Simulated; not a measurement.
Species: B3+. Configuration: 2s2 (not the ground configuration).

All-electron calculation, scalar-relativistic Kohn-Sham, exchange-only r2SCAN, spin-polarised, spherical densities, finite nucleus; meta-GGA in the generalised Kohn-Sham scheme; Fermi nuclear charge, rms radius 2.406 fm. Program: a radial shooting solver on a logarithmic mesh with Libxc functionals.

Energy parts (Ry):
part                 energy
total             -11.11388
kinetic            11.11996
electron-nucleus  -23.59661
Hartree             2.87193
exchange           -1.50916

Orbitals (lengths in bohr, moments of r in powers of bohr; r(max) is where P^2 peaks):
[
 {"orbital": "2s", "occ.": "2", "eigenvalue (Ry)": "-4.37811", "<r^4>": "5.712", "<r^2>": "1.850", "r(max)": "1.078", "<1/r>": "1.180"}
]

The highest occupied level is 2s at -59.567 eV. The electron density at the nucleus is 8.952 e/bohr^3 (large components only). The density falls to 0.001 e/bohr^3 at r = 2.61 bohr.

Timing: the calculation behind this took 0.08 s of wall time on one thread (processor not recorded).
